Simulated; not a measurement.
Input:

Input:
```yaml
crystal:
  periodic: [false, false, false]
  atoms:
    - {symbol: Sb, position_ang: [0.00996895, -0.02853913, 0.00453624]}
    - {symbol: H, position_ang: [-1.73237680, -0.67159349, -0.02717580]}
    - {symbol: H, position_ang: [-0.54625584, 1.56382242, -0.24856653]}
    - {symbol: H, position_ang: [1.77021627, 0.56326655, 0.04439416]}
basis:
  gaussian:
    orbitals: def2-SVPD
magnetization: {spin_polarized: true, initial_magnetization: 2}
correlation: {method: ccsd_t, electrons: outside_noble_gas}
output: {forces: true}
```

**Question.** Predict the final energy.

**Answer.** -241.01860 Eh (CCSD(T)/def2-SVPD). This is triplet SbH3 (unrestricted reference) in a planar, T-shaped geometry, not the pyramidal singlet ground state. The basis has 56 functions.
